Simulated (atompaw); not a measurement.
What the settings do to the PAW (atompaw) potential of Rh

Base potential:

Rh (Z = 45), PAW, made with atompaw 4.2.0.5 (PBE, scalar-relativistic). Core [Ar] 3d10, reference 4s2 4p6 4d8 5s0 5p0 (charge +1). Waves: 4s (bound): rc 1.10 bohr; 5s (bound, empty): rc 1.95 bohr; 4p (bound): rc 1.30 bohr; 5p (bound, empty): rc 2.35 bohr; 4d (bound): rc 2.35 bohr; 4d channel at -0.65 Ry: rc 2.05 bohr. Local part: bessel scheme, radius 1.95 bohr. Core correction: smooth core density matched at 1.55 bohr. Augmentation charge: sinc compensation charge, radius 1.75 bohr; PAW radius 2.35 bohr; waves and projectors: custom polynom vanderbiltortho.

Cutoffs, loose and tight: the cutoffs (Ry, on a coarse ladder) from which the occupation-weighted sum of valence levels, in a spherical-Bessel basis at the reference potential, stays within 10 and 1 mRy of its value at 400 Ry. They see the waves, projectors and local potential, not the compensation charge or the core. A dash means not determined.

A true bound ghost makes a file unfit for plane-wave use even where its test errors are small: the radial tests pick states by their node count and pass the ghost by.

```csv
change,outcome,"cutoff, loose","cutoff, tight",bound ghosts
base,generated,50 Ry,90 Ry,none
"augmentation sinc compensation charge, radius 1.06 bohr; PAW radius 2.35 bohr; waves and projectors: custom polynom vanderbiltortho",generated,50 Ry,90 Ry,none
"core [Ar] 3d10 4s2, valence charge 15; reference 4p6 4d7 5s2 5p0; waves now 5s (bound): rc 2.25 bohr; 5s channel at 0.7 Ry: rc 2.25 bohr; 4p (bound): rc 1.60 bohr; 5p (bound): rc 2.00 bohr; 4d (bound): rc 1.85 bohr; 4d channel at 0.6 Ry: rc 1.85 bohr; local potential bessel scheme, radius 1.85 bohr; core correction smooth core density matched at 1.65 bohr; augmentation sinc compensation charge, radius 1.95 bohr; PAW radius 2.25 bohr; waves and projectors: custom polynom vanderbiltortho",generated,45 Ry,70 Ry,s
"local potential troulliermartins scheme with l = 3 at -0.5 Ry, radius 1.95 bohr",failed: atompaw: The overlap operator has at least one negative eigenvalue!,–,–,–
"all radii scaled by about 1.08 (s 1.18, p 1.40, d 2.54 bohr); local potential bessel scheme, radius 2.10 bohr; augmentation sinc compensation charge, radius 1.88 bohr; PAW radius 2.54 bohr; waves and projectors: custom polynom vanderbiltortho; core correction smooth core density matched at 1.68 bohr",generated,50 Ry,80 Ry,none
core correction smooth core density matched at 1.24 bohr,generated,50 Ry,90 Ry,none
wave 4p (bound): rc 1.30 bohr becomes 4p (bound): rc 1.24 bohr,generated,50 Ry,90 Ry,none
```

Run times: 7 timed runs behind this (1 unconverged or failed) lasted 4.6 to 9.5 s of wall time each (median 8.2 s), on one thread (processor not recorded).
